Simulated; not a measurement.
Input (RI-MP2/def2-QZVPP):
A basis named .json is the Basis Set Exchange file of that set.

Input:
```yaml
crystal:
  periodic: [false, false, false]
  atoms:
    - {symbol: Se, position_ang: [0.19742117, -0.16359053, 0.58407614]}
    - {symbol: Cl, position_ang: [0.90839488, 1.43153558, -0.62899113]}
    - {symbol: Cl, position_ang: [-1.25707067, -1.14350709, -0.61827994]}
    - {symbol: H, position_ang: [-0.78483133, 0.66559362, 1.34501945]}
basis:
  gaussian:
    orbitals: def2-QZVPP.json
    fitting: {mean_field: def2-universal-jkfit, correlation: def2-QZVPP-RIFIT.json}
total_charge: 1
magnetization: {spin_polarized: false}
correlation: {method: mp2, electrons: outside_noble_gas}
```

Output:

```
Functional definition: HF
integrals: 0.32 GiB planned
540 factors; integrals over basis functions are off by at most 2.4e0 eV
mean field: 0.90 GiB planned
mean field evaluation 1: about -90318.0070 eV, gradient 2.7e1 eV
mean field evaluation 2: about -90319.4471 eV, gradient 1.9e1 eV
mean field evaluation 4: about -90320.1795 eV, gradient 1.4e0 eV
mean field evaluation 8: about -90320.1929 eV, gradient 2.6e-6 eV
mean field -90320.19291510 eV, -3319.2058684042 hartree, gradient 2.6e-6 eV, S^2 0.000000; 0 other end points of the search recorded, 0 dependent functions left out
24 core orbitals not correlated
688 factors; their error is unknown
reference -90320.19291510 eV, -3319.2058684042 hartree; 10, 10 occupied and 225, 225 virtual orbitals, 688 factors
second order -15.85361133 eV of doubles, -0.00000000 eV of singles
Total energy: -90336.04652643 eV, -3319.7884778746 hartree
```

It need not be the lowest isomer of its formula.
